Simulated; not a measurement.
One change: `C=CC[SiH2]F` becomes `F[SiH2]CS`.

PBE0-D4/def2-TZVP geometries, multiplicity 1. Each molecule was computed in one conformer, which needn't be the lowest.

```csv
property,`C=CC[SiH2]F`
LUMO energy (PBE0/def2-TZVPP) / eV,-0.21
HOMO–LUMO gap (B3LYP/def2-TZVPP) / eV,6.77
size of the dipole moment (B3LYP/def2-TZVPP) / D,1.40
LUMO energy (B3LYP/def2-TZVPP) / eV,-0.43
LUMO energy (ωB97M-V/def2-TZVPP) / eV,1.78
size of the dipole moment (ωB97M-V/def2-TZVPP) / D,1.39
```

What does the change do to each property? (Estimate.)

The calculation gave: 
```csv
property,`F[SiH2]CS`,shift
LUMO energy (PBE0/def2-TZVPP) / eV,0.03,0.24
HOMO–LUMO gap (B3LYP/def2-TZVPP) / eV,6.52,-0.25
size of the dipole moment (B3LYP/def2-TZVPP) / D,1.61,0.21
LUMO energy (B3LYP/def2-TZVPP) / eV,-0.21,0.22
LUMO energy (ωB97M-V/def2-TZVPP) / eV,1.75,-0.03
size of the dipole moment (ωB97M-V/def2-TZVPP) / D,1.58,0.19
```

With PBE0 the HOMO rises by 0.44 eV and the LUMO rises by 0.24 eV, so the gap narrows by about 0.20 eV. PBE moves the HOMO by 0.56 eV and ωB97M-V by 0.44 eV. The zero-point energy changes by -87.9 kJ/mol with -9 modes. Dipoles are sizes alone; their direction can turn.

B3LYP here is the variant with VWN-RPA as its local correlation; programs differ in this.

Positive LUMOs are unbound, so they and the gaps depend on the basis.

Wall-clock times of runs on species here (9 to 12 atoms): PBE0-D4/def2-TZVPP single point (2 runs), 3 to 4.6 s each on 2 threads; PBE0-D4/def2-TZVP vibrational analysis (2 runs), 81 s to 1.8 min each on 2 threads, plus one NVIDIA H100 GPU for one of the runs. They ran on AMD EPYC 7B13 or AMD EPYC 7R13. The hosts and some GPUs were shared, so the times are rough. The program was a development build.
